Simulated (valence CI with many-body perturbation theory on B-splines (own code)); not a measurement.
The numbers below are computed, except where a source is named.
Sensitivity of CI+MBPT for I32+

Method: configuration interaction combined with many-body perturbation theory (CI+MBPT): three valence electrons over a frozen Dirac-Fock core [Ar], a basis of 6 s, 6 p, 5 d, 5 f, 1 g functions for each j, with the one-electron correlation potential Σ1, the two-electron term Σ2, the three-electron term Σ3, Breit, model QED; selected CI, second order for the rest, scaled by the run's own slope (own B-spline code, finite nucleus).

The last digits are not significant, and no measured levels were compared; by estimate large intervals hold to a few tenths of a per cent, small ones and those within an open d or f shell to about a per cent. Only levels of the ground parity were solved; by the run's estimate the other parity begins above the list, which can be wrong where configurations are misplaced.

The reference run has the lowest level (3d3/2^3) J=3/2 and an ionisation energy of 1999.79 eV. Its largest variational space holds 2233 state functions.

Levels are named by their leading jj configuration (3d3/2^4 stands for four electrons in 3d with j = 3/2), which in mixed levels can hold well under half, so a name can repeat and another be missing. Letters in brackets count levels of one name in rising energy.

Changed runs:
A. correlating orbitals by l 3 3 3 3 1 → 4 4 3 0 0
B. scale of Σ2 1 → 0.5
C. scale of Σ1 1 → 0; shift of the energy in Σ1 (hartree) 0 → -10.208
D. box radius (bohr) 3.473 → 0.61 (bad on purpose)

Excitation energies of the reference run in cm⁻¹, and shifts in cm⁻¹:

| Level | Reference | A | B | C | D |
| --- | --- | --- | --- | --- | --- |
| (3d3/2^2 3d5/2) J=5/2 [a] | 79051 | -431 | -862 | -713 |  |
| (3d3/2^2 3d5/2) J=7/2 | 120136 | -204 | -652 | -874 |  |
| (3d3/2^2 3d5/2) J=3/2 | 122996 | +403 | +1299 | -668 |  |
| (3d3/2^2 3d5/2) J=9/2 | 134348 | +90 | -604 | -811 |  |
| (3d3/2^2 3d5/2) J=1/2 | 144190 | +478 | +1847 | -758 |  |
| (3d3/2 3d5/2^2) J=7/2 [a] | 214198 | +75 | -743 | -1414 |  |
| (3d3/2^2 3d5/2) J=5/2 [b] | 219197 | +634 | +1577 | -1181 |  |
| (3d3/2 3d5/2^2) J=9/2 | 226918 | -68 | -1164 | -1518 |  |
| (3d3/2 3d5/2^2) J=3/2 [a] | 254621 | +546 | +925 | -1543 |  |
| (3d3/2 3d5/2^2) J=1/2 | 267732 | +758 | +1598 | -1577 |  |
| (3d3/2 3d5/2^2) J=11/2 | 280504 | +464 | -928 | -1586 |  |
| (3d3/2 3d5/2^2) J=5/2 [a] | 299841 | +906 | +1947 | -1599 |  |
| Ionisation energy (eV) | 1999.79 | -0.19 | -2.69 | -2.62 | -29.28 |

A blank means that the level has no clear partner in that run.

Run times: 4 timed runs behind this took 7.5 to 14 s of wall time each, on one thread of Arm Neoverse V2. The hosts were shared, so the times are rough.
